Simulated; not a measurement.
W(C6H5Cl)(CO)3 (C₉H₅ClO₃W). Total charge 0; triplet. Geometry r2SCAN-D4/def2-SVP.

```
atom    x (Å)    y (Å)    z (Å)
  W1  -0.2426  -0.7717  -0.2455
  C2   0.0750   1.9961   0.0035
 Cl3  -0.7862   3.0877  -1.0323
  C4   1.1963   1.2624  -0.5405
  C5   1.8456   0.2806   0.2286
  C6   1.2440  -0.2115   1.4405
  C7  -0.0195   0.3456   1.8467
  C8  -0.6514   1.3242   1.0597
  H9   1.6354   1.5813  -1.4891
 H10   2.7747  -0.1655  -0.1346
 H11   1.7573  -0.9480   2.0617
 H12  -0.5266  -0.0497   2.7303
 H13  -1.6393   1.6922   1.3478
 C14  -1.4949  -0.1597  -1.7209
 O15  -2.2191   0.1288  -2.5718
 C16  -1.7457  -1.9524   0.3215
 O17  -2.6155  -2.6296   0.6813
 C18   0.4814  -2.0403  -1.6031
 O19   0.9312  -2.7703  -2.3836
```

In the def2 sets W takes a core potential; there is no spin–orbit coupling. Single mean-field runs in def2-TZVP are fitted with def2-universal-jkfit. At PBE0-D4/def2-TZVP a singlet of charge 0 lies 2.18 eV below the triplet, each at its own geometry.

(1) Estimate the α-spin orbital energies around the gap (eV) with PBE-D4/def2-TZVP, revPBE-D4/def2-TZVP, r2SCAN-D4/def2-TZVP, PBE0-D4/def2-TZVP, ωB97X-V/def2-TZVP.

Results:

(1) 
```json
{"orbital": "HOMO−5", "PBE-D4/def2-TZVP": "-7.66", "revPBE-D4/def2-TZVP": "-7.59", "r2SCAN-D4/def2-TZVP": "-7.99", "PBE0-D4/def2-TZVP": "-9.05", "ωB97X-V/def2-TZVP": "-11.45"}
{"orbital": "HOMO−4", "PBE-D4/def2-TZVP": "-7.41", "revPBE-D4/def2-TZVP": "-7.33", "r2SCAN-D4/def2-TZVP": "-7.71", "PBE0-D4/def2-TZVP": "-8.70", "ωB97X-V/def2-TZVP": "-11.01"}
{"orbital": "HOMO−3", "PBE-D4/def2-TZVP": "-5.97", "revPBE-D4/def2-TZVP": "-5.88", "r2SCAN-D4/def2-TZVP": "-6.16", "PBE0-D4/def2-TZVP": "-6.91", "ωB97X-V/def2-TZVP": "-8.83"}
{"orbital": "HOMO−2", "PBE-D4/def2-TZVP": "-5.77", "revPBE-D4/def2-TZVP": "-5.68", "r2SCAN-D4/def2-TZVP": "-6.00", "PBE0-D4/def2-TZVP": "-6.77", "ωB97X-V/def2-TZVP": "-8.74"}
{"orbital": "HOMO−1", "PBE-D4/def2-TZVP": "-5.66", "revPBE-D4/def2-TZVP": "-5.58", "r2SCAN-D4/def2-TZVP": "-5.93", "PBE0-D4/def2-TZVP": "-6.67", "ωB97X-V/def2-TZVP": "-8.58"}
{"orbital": "HOMO", "PBE-D4/def2-TZVP": "-3.55", "revPBE-D4/def2-TZVP": "-3.47", "r2SCAN-D4/def2-TZVP": "-3.77", "PBE0-D4/def2-TZVP": "-4.46", "ωB97X-V/def2-TZVP": "-6.33"}
{"orbital": "LUMO", "PBE-D4/def2-TZVP": "-2.59", "revPBE-D4/def2-TZVP": "-2.49", "r2SCAN-D4/def2-TZVP": "-2.47", "PBE0-D4/def2-TZVP": "-1.74", "ωB97X-V/def2-TZVP": "0.36"}
{"orbital": "LUMO+1", "PBE-D4/def2-TZVP": "-1.99", "revPBE-D4/def2-TZVP": "-1.88", "r2SCAN-D4/def2-TZVP": "-1.88", "PBE0-D4/def2-TZVP": "-1.15", "ωB97X-V/def2-TZVP": "0.92"}
{"orbital": "LUMO+2", "PBE-D4/def2-TZVP": "-1.93", "revPBE-D4/def2-TZVP": "-1.82", "r2SCAN-D4/def2-TZVP": "-1.78", "PBE0-D4/def2-TZVP": "-1.05", "ωB97X-V/def2-TZVP": "1.04"}
{"orbital": "LUMO+3", "PBE-D4/def2-TZVP": "-1.27", "revPBE-D4/def2-TZVP": "-1.16", "r2SCAN-D4/def2-TZVP": "-1.07", "PBE0-D4/def2-TZVP": "-0.24", "ωB97X-V/def2-TZVP": "1.89"}
{"orbital": "LUMO+4", "PBE-D4/def2-TZVP": "-1.01", "revPBE-D4/def2-TZVP": "-0.92", "r2SCAN-D4/def2-TZVP": "-0.79", "PBE0-D4/def2-TZVP": "-0.08", "ωB97X-V/def2-TZVP": "2.02"}
{"orbital": "LUMO+5", "PBE-D4/def2-TZVP": "-0.77", "revPBE-D4/def2-TZVP": "-0.67", "r2SCAN-D4/def2-TZVP": "-0.54", "PBE0-D4/def2-TZVP": "0.12", "ωB97X-V/def2-TZVP": "2.19"}
{"orbital": "β HOMO", "PBE-D4/def2-TZVP": "-5.55", "revPBE-D4/def2-TZVP": "-5.46", "r2SCAN-D4/def2-TZVP": "-5.71", "PBE0-D4/def2-TZVP": "-6.47", "ωB97X-V/def2-TZVP": "-8.42"}
{"orbital": "β LUMO", "PBE-D4/def2-TZVP": "-4.84", "revPBE-D4/def2-TZVP": "-4.69", "r2SCAN-D4/def2-TZVP": "-4.68", "PBE0-D4/def2-TZVP": "-3.91", "ωB97X-V/def2-TZVP": "-1.80"}
```

Wall time of the runs with 19 atoms in the input: PBE-D4/def2-TZVP single point, 8.5 s; r2SCAN-D4/def2-TZVP single point, 13 s; revPBE-D4/def2-TZVP single point, 13 s; PBE0-D4/def2-TZVP single point, 14 s; wB97X-V/def2-TZVP single point, 24 s. They ran on one NVIDIA H100 GPU, with 2 threads of AMD EPYC 7R13. Launch command: `dft run in.yaml --threads 2 --pin off --events-out ev --progress --plain --max-ram 32768MiB --backend cuda --devices 0, --max-vram 18GiB`. The times give a sense of scale, and aren't a controlled comparison. The hosts and some GPUs were shared, so the times are rough. The program was a development build.
